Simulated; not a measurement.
Co(tmeda)(acac)2 (C16H30CoN2O4). Total charge 0; quartet. Geometry PBE-D4/def2-SVP; atoms count from 1.

Cartesian coordinates in Å:
```
Co -0.1142 0.0852 0.1229
N -2.1662 -0.1820 0.9733
C -3.1581 0.2056 -0.0367
C -2.3704 -1.5823 1.3664
C -2.1768 0.7166 2.1391
C -1.4970 2.0506 1.8385
N -0.0845 1.8767 1.4628
C 0.7689 1.5936 2.6229
C 0.4300 3.0431 0.7336
H -4.1989 0.1106 0.3593
H -3.0469 -0.4496 -0.9212
H -2.9835 1.2421 -0.3768
H -3.3791 -1.7399 1.8205
H -1.5784 -1.8761 2.0786
H -2.2674 -2.2203 0.4683
H -1.6431 0.1997 2.9616
H -3.2189 0.9029 2.5012
H -1.6038 2.7302 2.7209
H -2.0071 2.5496 0.9905
H 0.7897 2.4575 3.3317
H 1.7980 1.3893 2.2722
H 0.4205 0.6883 3.1514
H 0.4306 3.9604 1.3714
H 1.4626 2.8253 0.4012
H -0.1857 3.2039 -0.1698
O -0.3596 -1.5056 -1.1199
C -0.2687 -1.4370 -2.3912
C -0.0657 -2.7586 -3.1082
C -0.3487 -0.2422 -3.1521
C -0.5916 1.0465 -2.6198
C -0.7010 2.2267 -3.5665
O -0.7454 1.3184 -1.3783
H -0.0236 -2.6570 -4.2088
H 0.8764 -3.2219 -2.7482
H -0.8835 -3.4575 -2.8368
H -0.2536 -0.3286 -4.2435
H -0.6512 1.9370 -4.6328
H 0.1208 2.9417 -3.3509
H -1.6509 2.7683 -3.3786
O 0.5649 -1.1832 1.5728
C 1.6553 -1.8463 1.4700
C 1.7855 -3.0390 2.3984
C 2.7186 -1.5425 0.5870
C 2.7514 -0.4351 -0.2996
C 3.9896 -0.2001 -1.1443
O 1.8085 0.4114 -0.4527
H 2.7738 -3.5322 2.3392
H 1.5988 -2.7190 3.4442
H 0.9989 -3.7815 2.1477
H 3.6037 -2.1930 0.6187
H 4.7930 -0.9369 -0.9571
H 4.3793 0.8214 -0.9556
H 3.7048 -0.2350 -2.2165
```

Single mean-field runs in def2-TZVP are fitted with def2-universal-jkfit.

Q: Estimate the Mulliken populations of the heavy atoms from the PBE0/def2-TZVP orbitals of the program.

A: 
| atom | charge (e) | spin (α − β) | d electrons |
| --- | --- | --- | --- |
| Co1 | 0.67 | 2.74 | 7.32 |
| N2 | -0.05 | 0.03 | – |
| C3 | -0.32 | 0.00 | – |
| C4 | -0.31 | 0.00 | – |
| C5 | -0.19 | 0.00 | – |
| C6 | -0.19 | 0.00 | – |
| N7 | -0.05 | 0.03 | – |
| C8 | -0.32 | 0.00 | – |
| C9 | -0.31 | 0.00 | – |
| O26 | -0.47 | 0.04 | – |
| C27 | 0.40 | 0.00 | – |
| C28 | -0.40 | 0.00 | – |
| C29 | -0.48 | 0.01 | – |
| C30 | 0.42 | 0.00 | – |
| C31 | -0.41 | 0.00 | – |
| O32 | -0.50 | 0.04 | – |
| O40 | -0.50 | 0.04 | – |
| C41 | 0.42 | 0.00 | – |
| C42 | -0.41 | 0.00 | – |
| C43 | -0.48 | 0.01 | – |
| C44 | 0.40 | 0.00 | – |
| C45 | -0.40 | 0.00 | – |
| O46 | -0.47 | 0.04 | – |
Mulliken values depend strongly on the basis.

Q: Where does the spin sit?

A: Summed by element: Co 2.74, N 0.06, C 0.03, H 0.02, O 0.16, of 3 unpaired in all. Largest on single atoms: Co1 2.74, O46 0.04, O26 0.04.

Q: And the Mayer bond orders between heavy atoms (over 0.3)?

A: Co1–N2 0.34 (2.24 Å); Co1–N7 0.34 (2.24 Å); Co1–O26 0.34 (2.03 Å); Co1–O32 0.36 (2.04 Å); Co1–O40 0.36 (2.04 Å); Co1–O46 0.34 (2.03 Å); N2–C3 0.94 (1.47 Å); N2–C4 0.95 (1.47 Å); N2–C5 0.95 (1.47 Å); C5–C6 1.03 (1.53 Å); C6–N7 0.95 (1.47 Å); N7–C8 0.94 (1.47 Å); N7–C9 0.95 (1.47 Å); O26–C27 1.51 (1.28 Å); C27–C28 0.96 (1.52 Å); C27–C29 1.35 (1.42 Å); C29–C30 1.38 (1.42 Å); C30–C31 0.96 (1.52 Å); C30–O32 1.46 (1.28 Å); O40–C41 1.46 (1.28 Å); C41–C42 0.96 (1.52 Å); C41–C43 1.38 (1.42 Å); C43–C44 1.35 (1.42 Å); C44–C45 0.96 (1.52 Å); C44–O46 1.51 (1.28 Å).
